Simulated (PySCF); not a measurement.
# Identify the compound

The spectra below were simulated for a compound C3H5BO2.

¹H NMR (500 MHz, computed): δ 7.46 (d, J = 4.0 Hz, 2H), 4.95 (t, J = 4.0 Hz, 1H), 4.27 (br, 2H).

¹³C{¹H} NMR (computed): δ 186.2 (CH), 101.7 (CH).

Level of theory: geometry: PBE0-D3(BJ)/def2-SVP, J couplings at B3LYP/pcJ-1 (spin–dipole term only in couplings to heteroatoms), NMR shieldings at PBE0/pcSseg-1/GIAO, in PySCF (relativity neglected, fast rotation and ring inversion assumed for equivalent nuclei, in vacuum, a single conformation).

Scale: ¹H (σ = 31.27 ppm), ¹³C (σ = 184.41 ppm) vs TMS (reference shieldings calculated alike).

Which candidate is it?
A. OB(O)C1C=C1
B. [BH2-]1OC=CC=[O+]1
C. CC#CB(O)O
D. C#CB(O)OC

Results:

B. 

1. 2 carbon signals for 3 carbons: some carbons are equivalent by symmetry or fast rotation.
2. Carbon types of the structure: 3 × CH, leaving 2 H on heteroatoms.
3. δC 186.2: alkene carbon bearing oxygen; an sp2 carbon further deshielded by the attached heteroatom.
4. δC 101.7: β carbon of an enol-ether or enamine type C=C; the O or N lone pair pushes π density onto this β carbon and shields it.
5. δH 7.46: hydrogen on an alkene carbon bearing oxygen; olefinic region.
6. δH 4.95: hydrogen on a β carbon of an enol-ether or enamine type C=C; lone-pair donation from O or N shields it, upfield of ordinary alkene protons.
7. δH 4.27: hydrogen on a boron bonded to 2 O, in a 6-membered ring.
8. The protons at 7.46 and 4.95 share a coupling of 4.0 Hz (vicinal, cis across C=C).

The others: OB(O)C1C=C1 would give 2 signals for carbon-bound and other non-exchanging H, not 3; C#CB(O)OC would give 3 carbon signals, not 2; CC#CB(O)O would give 3 carbon signals, not 2.

Hydrogens on boron are broadened and split by ¹¹B (spin 3/2, 80 %) and 10B (spin 3). Multiplet labels drop couplings under 1 Hz and merge nearly equal ones. Unscaled 3J(H,H) at this level run about 10 % above measured values. Shifts are as computed. Against solution values, carbons near 30 ppm lie about +2 ppm off and those near 130 ppm about +5 ppm. Of 1211 compounds with measured shifts, 218 miss one by over three times the rms of a fit or turn the order of signals round; such compounds aren't used in these exercises.

Wall time of the runs with 11 atoms in the input: PBE0/pcSseg-1 NMR shielding (3 runs), 8.9 to 9.8 s each; B3LYP/pcJ-1 indirect spin-spin coupling, 20 s. They ran on one thread (processor not recorded). Each time covers all that its run computed.
